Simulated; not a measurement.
Reactions of B2H7NSi (`BB(N)[SiH3]`).

Gas-phase electronic energies from the program, PBE0-D4/def2-TZVP geometries. CCSD(T)/CBS is the MP2 limit (def2-TZVPP, def2-QZVPP) plus CCSD(T) − MP2 in def2-TZVPP, frozen cores. This one scheme is used for every species. DFT in def2-TZVPP. For Ge outer-core shells are correlated without core-valence functions, which leaves a few kJ/mol of doubt a bond. Scalar relativity is left out up to krypton. Each species was taken in one conformer, which may not be the lowest.

| reaction | r2SCAN-D4 (kJ/mol) |
| --- | --- |
| `BB(N)[SiH3]` + `C=CNC` → `C=CN(C)[SiH3]` + `BBN` | -53 |
| `BB(N)[SiH3]` + H₂S → `BB([SiH3])S` + NH₃ | 21 |
| `BB(N)[SiH3]` + H₂O → `BB(N)O` + SiH₄ | -109 |
| `BB(N)[SiH3]` + H₂ → `BB[SiH3]` + NH₃ | 101 |
| `BB(N)[SiH3]` + GeH₄ → `N[B]([SiH3])[GeH3]` + BH₃ | 1 |
| `BB(N)[SiH3]` + `C[SiH3]` → `NB([SiH3])C[SiH3]` + BH₃ | -10 |
| `BB(N)[SiH3]` + `[OH][Ge][Cl]` → `[SiH3][O][Ge][Cl]` + `BBN` | -94 |
| `BB(N)[SiH3]` + CH₄ → `CB(N)[SiH3]` + BH₃ | 4 |
| `BB(N)[SiH3]` + H₂ → `BBN` + SiH₄ | -21 |

Give the CCSD(T)/CBS values in the same order. (An estimate is asked.)

The program gave: -65, 22, -111, 99, -14, -21, -105, -7, -29 kJ/mol.

Largest T1 diagnostic: 0.016, for `BB([SiH3])S`.

Wall times of runs on species here (2 to 15 atoms): PBE0-D4/def2-TZVPP single point (21 runs), 0.05 to 5 s each; PBE0-D4/def2-TZVP vibrational analysis (19 runs), 0.15 s to 3.9 min each. They ran on 2 to 4 threads of various AMD EPYC, Arm Neoverse and Intel Xeon processors (where recorded). Some hosts were shared, and the program was a development build.
